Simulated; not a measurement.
Er2+, configuration [Xe] 4f12. Calculated with a radial shooting solver on a logarithmic mesh with Libxc functionals: Dirac Kohn-Sham, PBEsol, spin-unpolarised, spherical densities, finite nucleus; open shells fill j = l - 1/2 first; Fermi nuclear charge, rms radius 5.2516 fm.

Radial electron density D(r) = 4 pi r^2 rho(r):

```
   r/bohr * D(r) (the largest magnitude, 121, reaches the edge; | marks zero)
 0.001166 |  *
 0.001358 |   *
  0.00158 |    *
  0.00184 |     *
 0.002142 |       *
 0.002493 |         *
 0.002903 |           *
 0.003379 |              *
 0.003934 |                 *
  0.00458 |                    *
 0.005332 |                        *
 0.006207 |                            *
 0.007226 |                                *
 0.008345 |                                   *
 0.009715 |                                      *
  0.01131 |                                        *
  0.01317 |                                          *
  0.01533 |                                          *
  0.01784 |                                        *
  0.02077 |                                       *
  0.02418 |                                     *
  0.02815 |                                     *
  0.03278 |                                      *
  0.03816 |                                          *
  0.04442 |                                               *
  0.05171 |                                                   *
   0.0602 |                                                      *
  0.07008 |                                                     *
  0.08159 |                                                 *
  0.09498 |                                            *
   0.1106 |                                         *
   0.1287 |                                          *
   0.1499 |                                              *
   0.1745 |                                                *
   0.2031 |                                             *
   0.2364 |                                     *
   0.2752 |                           *
   0.3204 |                      *
    0.373 |                       *
   0.4343 |                         *
   0.5056 |                          *
   0.5886 |                      *
   0.6852 |                *
   0.7977 |           *
   0.9286 |        *
    1.072 |      *
    1.248 |    *
    1.453 |   *
    1.692 |  *
     1.97 | *
    2.293 |*
     2.67 *
    3.108 *
    3.618 *
    4.212 *
    4.903 *
    5.708 *
    6.645 *
```

D(r) has 4 maxima, at r = 0.0141, 0.0627, 0.174, 0.474 bohr, and minima at 0.0273, 0.114, 0.339 bohr, inside which lie 2.02, 11.16, 29.67 electrons.

Run time: the calculation behind this needed 0.2 s of wall time on one thread (processor not recorded).
